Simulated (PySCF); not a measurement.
C9H8.
SMILES with atom numbers: `[CH3:1][C:2]#[C:3][C@@:4]12[C@@H:5]3[C@H:6]4[C@@H:7]3[C@@H:8]1[C@@H:9]24` (hydrogens: H10, H11, H12 on C1; H13 on C5; H14 on C6; H15 on C7; H16 on C8; H17 on C9)

Structure used (GFN2-xTB), in Å, numbered top down from 1:
```
atom  x, y, z in Å
C1     3.630    0.333   -0.553
C2     2.207    0.202   -0.334
C3     1.024    0.089   -0.148
C4    -0.362   -0.036    0.055
C5    -1.565    0.222   -0.885
C6    -2.415    0.591    0.300
C7    -2.355   -0.839   -0.169
C8    -1.170   -1.098    0.778
C9    -1.230    0.329    1.245
H10    4.063   -0.635   -0.809
H11    4.114    0.709    0.349
H12    3.818    1.030   -1.369
H13   -1.603    0.555   -1.906
H14   -3.245    1.268    0.374
H15   -3.129   -1.490   -0.532
H16   -0.837   -1.985    1.285
H17   -0.953    0.767    2.186
```

Method used: TDDFT CAM-B3LYP/def2-SVPD, vertical, gas phase, core orbitals frozen in the response (PySCF).

Ground-to-excited transition dipoles (e·a0, same axes as the geometry; the sign carries no meaning), for the states with f of 0.002 or more among the lowest 8:

```json
{"state": "S2", "E (hartree)": "0.2226", "μx": "-0.444", "μy": "-0.012", "μz": "0.140"}
{"state": "S3", "E (hartree)": "0.2257", "μx": "-0.002", "μy": "-0.229", "μz": "-0.074"}
{"state": "S6", "E (hartree)": "0.2483", "μx": "0.375", "μy": "0.114", "μz": "-0.311"}
{"state": "S7", "E (hartree)": "0.2501", "μx": "-0.271", "μy": "-0.011", "μz": "-0.015"}
{"state": "S8", "E (hartree)": "0.2537", "μx": "-0.212", "μy": "0.034", "μz": "-0.125"}
```

**Question.** Work out the oscillator strengths.

**Answer.** f = (2/3) ΔE |μ|² with ΔE in hartree (27.2114 eV).

| state | \|μ\|² (au) | \|μ\| (D) | f |
| --- | --- | --- | --- |
| S2 | 0.217 | 1.18 | 0.032 |
| S3 | 0.058 | 0.61 | 0.009 |
| S6 | 0.250 | 1.27 | 0.041 |
| S7 | 0.074 | 0.69 | 0.012 |
| S8 | 0.062 | 0.63 | 0.010 |

**Question.** What angle do the transition dipoles of S2 and S7 make?

**Answer.** |cos θ| = |μa·μb| / (|μa| |μb|) = 0.94, so θ ≈ 21° (taken between 0 and 90°, since the signs are arbitrary).

**Question.** What peak molar absorption coefficient would the strongest computed level give as a lone Gaussian band 0.4 eV wide at half height?

**Answer.** ε(max) = 2.175×10⁸ f / FWHM, with the width in cm⁻¹. S6: 2.175×10⁸ × 0.0414 / 3226 ≈ 2800 L mol⁻¹ cm⁻¹.

Timing: the TDDFT CAM-B3LYP/def2-SVPD run behind this (17 atoms in its input) needed 71 s (wall time) on one thread of Arm Neoverse V1, with a peak memory of 1.1 GiB. The host was shared, so the time is rough.
